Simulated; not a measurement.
Reaction (substitution at a C–N bond): `C[N](C)[In]([Cl])[Cl]` + `O[AsH][SiH3]` → `CO[AsH][SiH3]` + `C[NH][In]([Cl])[Cl]`

Program: an electronic-structure code. Geometries: PBE0-D4/def2-TZVP. ΔE: electronic, gas phase. CBS: MP2 limit from def2 TZ/QZ plus the TZ coupled-cluster correction, frozen cores. DFT in def2-TZVPP. HSE06 is defined as in plane-wave codes. Elements past krypton have def2 core potentials. For As, In outer-core shells are correlated without core-valence functions, which leaves a few kJ/mol of doubt a bond. Scalar relativity is left out up to krypton. Each species was taken in one conformer, which may not be the lowest.

Is it downhill or uphill in electronic energy at CCSD(T)/CBS, and by how much? (Best estimate.)

The program gave: Uphill: ΔE = +27.6 kJ/mol.

What do these levels give: r2SCAN-D4, r2SCAN0-D4, HSE06-D4, PBE, CCSD/def2-SVP, HF/def2-TZVPP? (Best estimate.)

The program gave: r2SCAN-D4 24.4, r2SCAN0-D4 24.7, HSE06-D4 25.2, PBE 23.0, CCSD/def2-SVP 25.1, HF/def2-TZVPP 13.1 kJ/mol.

Largest T1 diagnostic among the species: 0.014.

The D4 term adds +3.3 kJ/mol with B3LYP and +1.8 kJ/mol with PBE0; it sums over pairs of atoms, weighted by their polarisabilities, and B3LYP, whose exchange is more repulsive, gets the larger term. Leaving LDA and LC-ωPBE aside and taking each functional with its dispersion term where it has one, the values, not all of them listed here, spread over 5.7 kJ/mol, from BLYP-D4 to PBE-QIDH. LDA lies +7.7 kJ/mol from PBE without D4. In def2-TZVPP, CCSD(T) changes the Hartree–Fock value by +13.2 kJ/mol (the triples alone add +1.5 kJ/mol) and MP2 changes it by +17.1 kJ/mol.

B3LYP here is the variant with VWN-RPA as its local correlation; programs differ in this.

Wall-clock times of runs on species here (8 to 12 atoms): BLYP-D4/def2-TZVPP single point (4 runs), 2 to 5.5 s each on 2 to 4 threads, plus one NVIDIA H100 GPU for one of the runs; PBE0-D4/def2-TZVP vibrational analysis (4 runs), 1.9 to 13 min each on 2 to 4 threads, plus one NVIDIA H100 GPU for one of the runs. They ran on various AMD EPYC and Arm Neoverse processors (where recorded). Some hosts and some GPUs were shared, and the program was a development build.
